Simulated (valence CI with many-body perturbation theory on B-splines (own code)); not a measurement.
**Bk⁸¹⁺: electric-dipole lines**

Calculated by configuration interaction combined with many-body perturbation theory (CI+MBPT): six valence electrons over a frozen Dirac-Fock core [Ne], radial functions for each j: 9 s, 9 p, 8 d, 6 f, 3 g, 1 h, with the one-electron correlation potential Σ1, the two-electron term Σ2, the three-electron term Σ3, Breit, model QED; selected CI, second order for the rest, scaled by the run's own slope (own B-spline code, finite nucleus).

The last digits are not significant, and no measured levels were compared; by estimate large intervals hold to a few tenths of a per cent, small ones and those within an open d or f shell to about a per cent. Among the levels kept, up to 1400 cm⁻¹ of a level comes from second order outside the variational space, and about a tenth of that is noise between levels of different J, which matters for small intervals.

Lines 51 to 100 of 177 in falling wavelength, among levels below 2023.0 eV, chosen from the strongest by gf and those to the six lowest levels. Wavelengths and rates use the calculated energies. Electric multipoles are in the length gauge with retardation, E1 and E2 with the static RPA response of the core. Weak lines are less certain than strong ones. Lines between different terms over intervals too small for the method are left out, as are lines whose strength nearly cancels. The highest levels of a list are the least certain.

Levels are named by their leading jj configuration (3d3/2^4 stands for four electrons in 3d with j = 3/2), which in mixed levels can hold well under half, so a name can repeat and another be missing. Letters in brackets count levels of one name in rising energy.

```tsv
λ vac (nm)	Upper	Lower	A (s⁻¹)	log gf	Branch %
3.866	(3s^2 3p1/2^2 3d3/2 3d5/2) J=3	(3s^2 3p1/2^2 3p3/2 3d5/2) J=3	7.67e+09	-1.92	0.6
3.862	(3s 3p1/2^2 3p3/2^2 3d3/2) J=1 [b]	(3s^2 3p1/2 3p3/2^2 3d3/2) J=2 [a]	3.86e+10	-1.59	0.5
3.850	(3s^2 3p1/2 3p3/2^2 3d3/2) J=0	(3s^2 3p1/2 3p3/2^3) J=1	3.42e+10	-2.12	62.3
3.791	(3s 3p1/2^2 3p3/2^2 3d3/2) J=0	(3s^2 3p1/2 3p3/2^2 3d3/2) J=1 [b]	1.83e+11	-1.40	2.0
3.788	(3s 3p1/2^2 3p3/2^2 3d3/2) J=3 [a]	(3s 3p1/2^2 3p3/2^3) J=2	2.39e+10	-1.44	0.5
3.785	(3s 3p1/2^2 3p3/2^2 3d3/2) J=1 [c]	(3s^2 3p1/2 3p3/2^2 3d3/2) J=1 [b]	2.05e+10	-1.88	0.6
3.785	(3s^2 3p1/2^2 3d3/2 3d5/2) J=1	(3s^2 3p1/2^2 3p3/2 3d5/2) J=1	6.42e+09	-2.38	0.5
3.784	(3s^2 3p1/2 3p3/2 3d3/2^2) J=2	(3s^2 3p1/2 3p3/2^2 3d3/2) J=2 [a]	4.98e+09	-2.27	0.1
3.708	(3s 3p1/2^2 3p3/2^2 3d3/2) J=1 [b]	(3s^2 3p1/2 3p3/2^2 3d3/2) J=1 [a]	1.82e+10	-1.95	0.2
3.704	(3s^2 3p1/2^2 3p3/2 3d3/2) J=2	(3s^2 3p1/2^2 3p3/2^2) J=2	1.93e+10	-1.70	100.0
3.700	(3s 3p1/2^2 3p3/2^2 3d3/2) J=1 [c]	(3s^2 3p1/2 3p3/2^2 3d3/2) J=0	7.50e+09	-2.34	0.2
3.689	(3s^2 3p1/2^2 3d3/2 3d5/2) J=2	(3s^2 3p1/2^2 3p3/2 3d5/2) J=3	1.39e+10	-1.85	1.0
3.686	(3s^2 3p1/2^2 3d3/2^2) J=2	(3s^2 3p1/2^2 3p3/2 3d3/2) J=1	1.91e+10	-1.71	32.9
3.681	(3s^2 3p1/2^2 3d3/2^2) J=2	(3s^2 3p1/2^2 3p3/2 3d3/2) J=3	1.63e+10	-1.78	28.1
3.673	(3s 3p1/2^2 3p3/2^2 3d3/2) J=2 [b]	(3s^2 3p1/2 3p3/2^2 3d3/2) J=3 [a]	1.78e+10	-1.75	0.2
3.669	(3s 3p1/2^2 3p3/2^2 3d3/2) J=2 [b]	(3s^2 3p1/2 3p3/2^2 3d3/2) J=1 [b]	9.04e+09	-2.04	0.1
3.632	(3s^2 3p1/2^2 3d3/2 3d5/2) J=4	(3s^2 3p1/2^2 3p3/2 3d5/2) J=3	8.39e+09	-1.83	0.6
3.595	(3s^2 3p1/2^2 3d3/2 3d5/2) J=3	(3s^2 3p1/2^2 3p3/2 3d5/2) J=2	1.43e+10	-1.71	1.1
3.569	(3s^2 3p1/2^2 3p3/2 3d3/2) J=3	(3s^2 3p1/2^2 3p3/2^2) J=2	7.24e+09	-2.01	100.0
3.565	(3s^2 3p1/2^2 3p3/2 3d3/2) J=1	(3s^2 3p1/2^2 3p3/2^2) J=2	3.06e+10	-1.76	70.9
3.560	(3s^2 3p1/2 3p3/2^2 3d3/2) J=2 [b]	(3s^2 3p1/2 3p3/2^3) J=2	1.03e+10	-2.01	0.5
3.548	(3s^2 3p1/2^2 3d3/2^2) J=2	(3s^2 3p1/2^2 3p3/2 3d3/2) J=2	2.26e+10	-1.67	39.0
3.465	(3s^2 3p1/2^2 3d3/2 3d5/2) J=3	(3s^2 3p1/2^2 3p3/2 3d5/2) J=4	1.07e+10	-1.87	0.9
3.448	(3s^2 3p1/2 3p3/2 3d3/2^2) J=2	(3s 3p1/2^2 3p3/2^3) J=2	2.62e+09	-2.63	0.1
3.364	(3s^2 3p1/2 3p3/2^2 3d3/2) J=3 [b]	(3s^2 3p1/2 3p3/2^3) J=2	3.59e+09	-2.37	0.0
3.362	(3s^2 3p1/2^2 3d3/2 3d5/2) J=1	(3s^2 3p1/2^2 3p3/2 3d5/2) J=2	2.49e+10	-1.90	1.8
3.340	(3s 3p1/2^2 3p3/2^2 3d3/2) J=3 [b]	(3s 3p1/2^2 3p3/2^3) J=2	2.86e+09	-2.47	0.0
3.322	(3s^2 3p1/2^2 3d3/2^2) J=0	(3s^2 3p1/2^2 3p3/2 3d3/2) J=1	8.05e+10	-1.88	100.0
3.276	(3s^2 3p1/2^2 3d3/2 3d5/2) J=4	(3s^2 3p1/2^2 3p3/2 3d5/2) J=4	3.44e+10	-1.30	2.5
3.265	(3s 3p1/2^2 3p3/2^2 3d3/2) J=2 [b]	(3s 3p1/2^2 3p3/2^3) J=2	5.85e+09	-2.33	0.1
3.235	(3s^2 3p1/2 3p3/2^2 3d3/2) J=2 [c]	(3s^2 3p1/2 3p3/2^3) J=2	5.10e+09	-2.40	0.0
3.058	(3s^2 3p1/2 3p3/2^2 3d3/2) J=1 [c]	(3s^2 3p1/2 3p3/2^3) J=1	1.73e+10	-2.14	0.0
3.003	(3s^2 3p1/2 3p3/2^2 3d3/2) J=1 [d]	(3s^2 3p1/2 3p3/2^3) J=2	7.88e+09	-2.50	0.0
2.028	(3s^2 3p1/2 3p3/2^2 3d5/2) J=1 [a]	(3s^2 3p1/2 3p3/2^3) J=2	3.36e+11	-1.21	55.1
1.992	(3s^2 3p1/2^2 3d5/2^2) J=2	(3s^2 3p1/2^2 3p3/2 3d5/2) J=1	6.57e+11	-0.71	24.1
1.988	(3s^2 3p1/2 3p3/2^2 3d5/2) J=1 [a]	(3s^2 3p1/2 3p3/2^3) J=1	2.06e+11	-1.44	33.7
1.983	(3s^2 3p1/2^2 3d5/2^2) J=4	(3s^2 3p1/2^2 3p3/2 3d5/2) J=3	1.77e+12	-0.03	72.4
1.979	(3s^2 3p1/2 3p3/2^2 3d5/2) J=0	(3s^2 3p1/2 3p3/2^3) J=1	5.27e+11	-1.51	97.8
1.969	(3s^2 3p1/2^2 3d3/2 3d5/2) J=3	(3s^2 3p1/2^2 3p3/2 3d3/2) J=3	2.11e+11	-1.07	16.9
1.961	(3s^2 3p1/2^2 3p3/2 3d5/2) J=2	(3s^2 3p1/2^2 3p3/2^2) J=2	8.00e+11	-0.64	100.0
1.952	(3s^2 3p1/2 3p3/2^2 3d5/2) J=2 [a]	(3s^2 3p1/2 3p3/2^3) J=2	1.91e+10	-2.26	19.2
1.938	(3s^2 3p1/2^2 3d5/2^2) J=2	(3s^2 3p1/2^2 3p3/2 3d5/2) J=3	3.43e+11	-1.01	12.6
1.930	(3s^2 3p1/2^2 3d3/2 3d5/2) J=3	(3s^2 3p1/2^2 3p3/2 3d3/2) J=2	1.01e+12	-0.41	80.5
1.923	(3s^2 3p1/2^2 3d3/2 3d5/2) J=2	(3s^2 3p1/2^2 3p3/2 3d3/2) J=1	7.90e+11	-0.66	58.3
1.922	(3s^2 3p1/2^2 3d3/2 3d5/2) J=2	(3s^2 3p1/2^2 3p3/2 3d3/2) J=3	4.56e+10	-1.90	3.4
1.922	(3s^2 3p1/2^2 3p3/2 3d5/2) J=1	(3s^2 3p1/2^2 3p3/2^2) J=0	1.27e+12	-0.67	88.4
1.916	(3s^2 3p1/2 3p3/2^2 3d5/2) J=2 [a]	(3s^2 3p1/2 3p3/2^3) J=1	6.41e+10	-1.75	64.7
1.911	(3s^2 3p1/2 3p3/2^2 3d5/2) J=2 [b]	(3s^2 3p1/2 3p3/2^3) J=2	4.20e+11	-0.94	18.9
1.906	(3s^2 3p1/2^2 3d3/2 3d5/2) J=4	(3s^2 3p1/2^2 3p3/2 3d3/2) J=3	1.35e+12	-0.18	96.9
1.905	(3s^2 3p1/2 3p3/2^2 3d5/2) J=1 [b]	(3s^2 3p1/2 3p3/2^3) J=2	6.17e+11	-1.00	21.6
```

Task: How does gf follow from A for the line at 3.595 nm?

Result: gf = 1.4992 × (2J+1)_upper × A / σ², with σ = 2781802 cm⁻¹ and 2J+1 = 7: gf = 0.0194.

The calculation behind this took 7.6 min on one thread of Intel Xeon at 2.3 GHz. The host was shared, so the time is rough.
